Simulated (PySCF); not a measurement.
Highest harmonic wavenumber (cm⁻¹) of eight silicon and germanium compounds: PBE-D3(BJ) beside PBE0-D3(BJ), computed with PySCF for isolated molecules in the bases named; differences from unrounded values. The eight are the first of their class met in an unordered collection, after screening for sound electronic states; none was chosen by its value. Each level has its own optimised geometry.

| molecule | basis | PBE0-D3(BJ) |
|---|---|---|
| Si(H)(SH)3 (H4S3Si), SMILES S[SiH](S)S | def2-SVP | 2711 |
| C₂H₅ClFNSi, SMILES C/N=C/[Si@H](F)Cl | def2-SVP | 3138 |
| C4H10OSi, SMILES [C@H]1([SiH2]CC1)CO | def2-SVP | 3881 |
| C2H8FNSi, SMILES C[C@@H](N)[SiH2]F | def2-SVP | 3615 |
| C₃H₆FNSi, SMILES C(=C(F)N)=C[SiH3] | def2-SVP | 3693 |
| fluoro(silylmethyl)silane (CH7FSi2), SMILES F[SiH2]C[SiH3] | def2-SVP | 3138 |
| CH₁₁NSi₄, SMILES N[SiH2][SiH]1[SiH2]C[SiH2]1 | def2-SVP | 3700 |
| C2H7Cl2NSi, SMILES [SiH]([C@@H](N)C)(Cl)Cl | def2-SVP | 3615 |

Q: Estimate the PBE-D3(BJ) values and say how PBE-D3(BJ) differs from PBE0-D3(BJ) over the set. (The exact figures need the calculation; the answer reports its results.)

A: 
| molecule | PBE-D3(BJ) | difference |
|---|---|---|
| Si(H)(SH)3 (H4S3Si), SMILES S[SiH](S)S | 2612 | -99 |
| C₂H₅ClFNSi, SMILES C/N=C/[Si@H](F)Cl | 3039 | -100 |
| C4H10OSi, SMILES [C@H]1([SiH2]CC1)CO | 3699 | -181 |
| C2H8FNSi, SMILES C[C@@H](N)[SiH2]F | 3478 | -137 |
| C₃H₆FNSi, SMILES C(=C(F)N)=C[SiH3] | 3561 | -131 |
| fluoro(silylmethyl)silane (CH7FSi2), SMILES F[SiH2]C[SiH3] | 3053 | -85 |
| CH₁₁NSi₄, SMILES N[SiH2][SiH]1[SiH2]C[SiH2]1 | 3566 | -134 |
| C2H7Cl2NSi, SMILES [SiH]([C@@H](N)C)(Cl)Cl | 3476 | -140 |
PBE-D3(BJ) lies below PBE0-D3(BJ) in 8 and above it in 0 of the eight; the mean signed difference is -126 and the largest -181 cm⁻¹.
